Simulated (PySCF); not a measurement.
CH5ClGe (SMILES [CH3][GeH2][Cl]), singlet, geometry from GFN2-xTB.

Here is a job for PySCF.
```python
from pyscf import gto, scf, dft, solvent

mol = gto.M(
    atom='''
Ge   -0.011316    0.514277    0.202066
C    -1.931861    0.071769    0.190659
Cl    1.060266   -1.137245   -0.533968
H     0.322362    1.696816   -0.678647
H     0.513191    0.810147    1.588698
H    -2.119883   -0.799283    0.814207
H    -2.529413    0.897860    0.564003
H    -2.257498   -0.159866   -0.820875
''',
    basis='6-31g',
    charge=0,
    spin=0,
    verbose=4,
)

mf = dft.RKS(mol)
mf.xc = 'pbe0'
mf = mf.PCM()
mf.with_solvent.method = 'IEF-PCM'
mf.with_solvent.eps = 19.264
mf.with_solvent.vdw_scale = 1.0
mf.kernel()
```

Q: Predict the HOMO-LUMO gap from PBE0/6-31G, IEF-PCM(2-propanol) (PySCF).

A: 8.89 eV

Q: What HOMO energy does PBE0/6-31G, IEF-PCM(2-propanol) give?

A: -8.34 eV

Q: What is the computed total energy (PBE0/6-31G, IEF-PCM(2-propanol))?

A: -2577.4945 Eh

Q: What is the computed Mulliken (on the basis functions themselves) charges in atom order (PBE0/6-31G, IEF-PCM(2-propanol))?

A: Ge1 0.56, C2 -0.78, Cl3 -0.38, H4 -0.04, H5 -0.04, H6 0.22, H7 0.22, H8 0.22

Q: Estimate the number of basis functions that PBE0/6-31G, IEF-PCM(2-propanol) returns for this input.

A: 59

Q: Predict the dipole moment from PBE0/6-31G, IEF-PCM(2-propanol).

A: 3.90 D

Q: Roughly what does it cost on one core?

A: roughly 13 core-seconds.
